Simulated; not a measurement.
Neutral roentgenium, configuration [Hg] 5f14 6p5.75 6d10 7s1 7d0.25 (fractional occupations, a model configuration).

All-electron calculation, scalar-relativistic Kohn-Sham, exchange-only r2SCAN, spin-unpolarised, spherical densities, finite nucleus; meta-GGA in the generalised Kohn-Sham scheme; Fermi nuclear charge, rms radius 6.05 fm (estimated from 0.836 A^(1/3) + 0.57 fm). Program: a radial shooting solver on a logarithmic mesh with Libxc functionals.

Energy parts (eV):
total: -1245715.07
kinetic: 1635914.86
electron-nucleus: -3308764.82
Hartree: 445171.55
exchange: -18036.65

Orbitals (lengths in bohr, moments of r in powers of bohr; <r^-3> diverges for s and p1/2; r(90%) holds 90 % of the orbital's charge):
[
 {"orbital": "1s", "occ.": "2", "eigenvalue (eV)": "-187671.2", "<r^-3>": "-", "r(90%)": "0.0190", "<1/r>": "182.8"},
 {"orbital": "2s", "occ.": "2", "eigenvalue (eV)": "-38074.02", "<r^-3>": "-", "r(90%)": "0.0663", "<1/r>": "43.18"},
 {"orbital": "2p", "occ.": "6", "eigenvalue (eV)": "-28792.86", "<r^-3>": "111200", "r(90%)": "0.0692", "<1/r>": "30.99"},
 {"orbital": "3s", "occ.": "2", "eigenvalue (eV)": "-10193.22", "<r^-3>": "-", "r(90%)": "0.161", "<1/r>": "15.43"},
 {"orbital": "3p", "occ.": "6", "eigenvalue (eV)": "-7708.296", "<r^-3>": "29210", "r(90%)": "0.178", "<1/r>": "12.13"},
 {"orbital": "3d", "occ.": "10", "eigenvalue (eV)": "-6165.228", "<r^-3>": "2591", "r(90%)": "0.169", "<1/r>": "10.92"},
 {"orbital": "4s", "occ.": "2", "eigenvalue (eV)": "-2900.968", "<r^-3>": "-", "r(90%)": "0.333", "<1/r>": "6.737"},
 {"orbital": "4p", "occ.": "6", "eigenvalue (eV)": "-2095.057", "<r^-3>": "8460", "r(90%)": "0.376", "<1/r>": "5.513"},
 {"orbital": "4d", "occ.": "10", "eigenvalue (eV)": "-1505.021", "<r^-3>": "707.3", "r(90%)": "0.397", "<1/r>": "4.929"},
 {"orbital": "4f", "occ.": "14", "eigenvalue (eV)": "-953.7232", "<r^-3>": "165.4", "r(90%)": "0.390", "<1/r>": "4.565"},
 {"orbital": "5s", "occ.": "2", "eigenvalue (eV)": "-742.0858", "<r^-3>": "-", "r(90%)": "0.651", "<1/r>": "3.164"},
 {"orbital": "5p", "occ.": "6", "eigenvalue (eV)": "-477.1108", "<r^-3>": "2360", "r(90%)": "0.755", "<1/r>": "2.603"},
 {"orbital": "5d", "occ.": "10", "eigenvalue (eV)": "-262.8575", "<r^-3>": "174.8", "r(90%)": "0.868", "<1/r>": "2.225"},
 {"orbital": "5f", "occ.": "14", "eigenvalue (eV)": "-65.7052", "<r^-3>": "29.35", "r(90%)": "1.10", "<1/r>": "1.781"},
 {"orbital": "6s", "occ.": "2", "eigenvalue (eV)": "-129.2557", "<r^-3>": "-", "r(90%)": "1.35", "<1/r>": "1.431"},
 {"orbital": "6p", "occ.": "5.75", "eigenvalue (eV)": "-59.1246", "<r^-3>": "451.5", "r(90%)": "1.72", "<1/r>": "1.092"},
 {"orbital": "6d", "occ.": "10", "eigenvalue (eV)": "-7.7668", "<r^-3>": "17.47", "r(90%)": "2.81", "<1/r>": "0.7163"},
 {"orbital": "7s", "occ.": "1", "eigenvalue (eV)": "-9.3203", "<r^-3>": "-", "r(90%)": "3.73", "<1/r>": "0.5061"},
 {"orbital": "7p", "occ.": "0", "eigenvalue (eV)": "-0.9826", "<r^-3>": "16.90", "r(90%)": "8.54", "<1/r>": "0.2526"},
 {"orbital": "7d", "occ.": "0.25", "eigenvalue (eV)": "-0.0910", "<r^-3>": "0.0005375", "r(90%)": "48.2", "<1/r>": "0.03494"}
]

The highest occupied level is 7d at -0.091 eV. The configuration is held as typed, so some empty levels lie below it. Summed over all electrons, <r^2> = 378.3 bohr^2, which gives a Langevin (diamagnetic) susceptibility term of -300 x 10^-6 cm^3/mol. The density falls to 0.001 e/bohr^3 at r = 4.27 bohr. The electron density at the nucleus is 3.695e+07 e/bohr^3 (large components only).

Run time: the calculation behind this took 0.39 s (wall time) on one thread (processor not recorded).
